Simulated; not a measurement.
Results of a calculation; reference values are marked as such.
Correlation energies from several functionals, in hartree. Species: Ti4+ [Ar]; Fr [Rn] 7s1. Level of theory: non-relativistic Kohn-Sham, LDA (Slater exchange, Perdew-Wang correlation), spin-polarised, spherical densities, point nucleus (a radial shooting solver on a logarithmic mesh with Libxc functionals). Every spin shell is full or empty, so the densities are truly spherical. Functionals are evaluated on that one density, not self-consistently.

functional	Ti4+	Fr
PW92	-1.5852	-9.0785
PZ	-1.5823	-9.0891
Wigner	-0.95739	-4.6672
Chachiyo	-1.5597	-8.9818
PBE	-0.76456	-5.3673
PBEsol	-0.88752	-6.0037
P86	-0.87662	-6.0360
AM05	-1.4447	-8.5644
B95	-0.92965	-6.6749
Tao-Mo	-0.71077	-5.2483

Time and hardware: of two timed runs behind this, the shorter needed 0.18 s of wall time and the longer 0.44 s, on one thread of Arm Neoverse N1. The hosts were shared, so the times are rough.
